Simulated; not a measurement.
## Abstraction of F: GeHF3 + Ge(CH3)F2 → GeHF2 + Ge(CH3)F3

Species: GeHF3 `[F][GeH]([F])[F]`, singlet; Ge(CH3)F2, doublet; GeHF2 `[F][GeH][F]`, doublet; Ge(CH3)F3, singlet. A radical takes F: the energy is the difference in strength between two Ge–F bonds in different surroundings.

Shapes, held fixed at every level: PBE0-D4/def2-TZVP. Programs: an electronic-structure code. The zero-point and thermal change to 298 K, harmonic and unscaled (PBE0-D4/def2-TZVP), is -1.1 kJ/mol.

(1) Estimate ΔH(298 K) of this reaction.

## Answers

(1) The highest level, CCSD(T)/def2-TZVPP, gives ΔH(298 K) = -6.4 kJ/mol; the levels span -9.7 to -6.4. The column of differences is taken from that level and isn't an error. No measured value is set beside it here. Open shells run unrestricted. Relativity is left out for Ge. Outer-core shells of Ge are correlated, in sets that cover them unevenly. Core time is wall time times threads, on shared x86 and Arm servers, and rough.

```json
{"level": "HF/def2-SVP", "kind": "Hartree–Fock", "ΔH(298 K) (kJ/mol)": "-9.7", "less CCSD(T)/def2-TZVPP": "-3.3", "core time (sum over the molecules)": "–"}
{"level": "SPW92/def2-TZVPP", "kind": "LDA", "ΔH(298 K) (kJ/mol)": "-6.7", "less CCSD(T)/def2-TZVPP": "-0.3", "core time (sum over the molecules)": "12 s"}
{"level": "BHLYP-D4/def2-TZVPP", "kind": "global hybrid", "ΔH(298 K) (kJ/mol)": "-7.2", "less CCSD(T)/def2-TZVPP": "-0.8", "core time (sum over the molecules)": "28 s"}
{"level": "r2SCAN0-D4/def2-TZVPP", "kind": "global hybrid", "ΔH(298 K) (kJ/mol)": "-7.4", "less CCSD(T)/def2-TZVPP": "-1.0", "core time (sum over the molecules)": "47 s"}
{"level": "wB97M-V/def2-TZVPP", "kind": "range-separated hybrid", "ΔH(298 K) (kJ/mol)": "-7.2", "less CCSD(T)/def2-TZVPP": "-0.8", "core time (sum over the molecules)": "95 s"}
{"level": "wB97X-V/def2-TZVPP", "kind": "range-separated hybrid", "ΔH(298 K) (kJ/mol)": "-6.9", "less CCSD(T)/def2-TZVPP": "-0.5", "core time (sum over the molecules)": "74 s"}
{"level": "CCSD/def2-TZVPP", "kind": "coupled cluster or CI", "ΔH(298 K) (kJ/mol)": "-6.6", "less CCSD(T)/def2-TZVPP": "-0.2", "core time (sum over the molecules)": "–"}
{"level": "CCSD(T)/def2-TZVPP", "kind": "coupled cluster or CI", "ΔH(298 K) (kJ/mol)": "-6.4", "less CCSD(T)/def2-TZVPP": "0.0", "core time (sum over the molecules)": "8.5 min"}
```

Timing: 32 timed runs behind this (inputs of 4 to 8 atoms) needed 0.45 s to 2.2 min of wall time each (median 5.6 s), on 2 to 4 threads of AMD EPYC 7R13 or AMD EPYC 9R45 (where recorded), plus one NVIDIA H100 GPU for 2 of the runs. Of these: BHLYP-D4/def2-TZVPP single point (4 runs), 0.9 to 6.5 s each on 2 to 4 threads; r2SCAN0-D4/def2-TZVPP single point (4 runs), 1.4 to 10 s each on 2 to 4 threads; wB97M-V/def2-TZVPP single point (4 runs), 3.1 to 19 s each on 2 to 4 threads; PBE0-D4/def2-TZVP vibrational analysis (4 runs), 39 s to 2.2 min each on 2 to 4 threads. The times give a sense of scale, and aren't a controlled comparison. Some hosts and some GPUs were shared with other jobs. The program was a development build.
